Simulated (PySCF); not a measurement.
**Assignment exercise: C3H11OPSi3**

Cartesian coordinates in Å; atom numbers follow the order of the lines, from 1:
```xyz
19

C     0.2991    3.1228   -1.4491
C     0.4463    1.9297   -1.4047
Si    0.5691    0.0812   -1.2813
O     1.8624   -0.3097   -0.3751
Si    2.9090   -0.3498    0.8575
Si   -1.3085   -0.8148   -0.2431
C    -0.9889   -1.3485    1.5620
P    -2.9989    0.6807   -0.1234
H     0.1880    4.1686   -1.4965
H     0.9426   -0.4139   -2.6126
H     2.5459    0.7007    1.8059
H     2.7681   -1.6815    1.4467
H     4.2292   -0.1357    0.2730
H    -1.7769   -2.0234   -0.9669
H    -0.7808   -0.4814    2.1844
H    -1.8425   -1.8653    1.9937
H    -0.1310   -2.0114    1.6237
H    -2.9473    1.0142   -1.4653
H    -3.9948   -0.2534   -0.3362
```

PySCF 2.14.0 with density-fitted response routines calculation with GFN2-xTB structure and shielding tensors at PBE0/pcSseg-1 (GIAO); relativity neglected, fast rotation and ring inversion assumed for equivalent nuclei, isolated molecule, one conformer.

Chemical shifts δ = σref − σ; $^{13}$C (σ = 186.93 ppm) and $^{1}$H (σ = 31.72 ppm) against TMS, all at this level.

Question: Assign these signals to the numbered atoms. $^{13}$C{$^{1}$H} NMR (computed): δ 106.1 (CH), 89.5 (C), -4.0 (CH3).

Answer: 
106.1 → C1, terminal alkyne carbon
89.5 → C2, alkyne carbon: the triple bond shields along its axis, which puts it between sp3 and sp2 carbons
-4.0 → C7, methyl carbon bonded to Si: an electropositive neighbour leaves it electron-rich and shielded

Question: Assign these signals to the numbered atoms. $^{1}$H NMR (300 MHz, computed): δ 5.58 (m, 1H), 5.13 (s, 3H), 4.66 (m, 1H), 2.25 (d, 1H), 1.10 (m, 2H), 0.48 (m, 3H).

Answer: 
| δ (ppm) | atoms | environment | reason |
| --- | --- | --- | --- |
| 5.58 | H10 | hydrogen on a silicon bonded to C, O, Si | – |
| 5.13 | H11/H12/H13 | hydrogen on a silicon bonded to O | – |
| 4.66 | H14 | hydrogen on a silicon bonded to C, P, Si | – |
| 2.25 | H9 | hydrogen on a terminal alkyne carbon | it lies on the axis of the triple bond, in its shielding cone |
| 1.10 | H18/H19 | hydrogen on a phosphorus bonded to Si | – |
| 0.48 | H15/H16/H17 | hydrogen on a methyl carbon bonded to Si | an electropositive neighbour shields it, as in TMS itself |

Splittings by $^{31}$P in the carbon and heteronuclear signals aren't shown, as no couplings were computed. Shifts are as computed. Against solution values, carbons near 30 ppm lie about +3 ppm off and those near 130 ppm about +5 ppm. Of 1211 compounds with measured shifts, 218 miss one by over three times the rms of a fit or turn the order of signals round; such compounds aren't used in these exercises. Multiplicities follow the n + 1 count of equivalent neighbours, as no J values were calculated; m marks all less simple cases, F and P coupling included.

Cost: the PBE0/pcSseg-1 NMR shielding run behind this (19 atoms in its input) took 48 s on one thread of Arm Neoverse V2, with a peak memory of 0.93 GiB. The host was shared with other jobs.
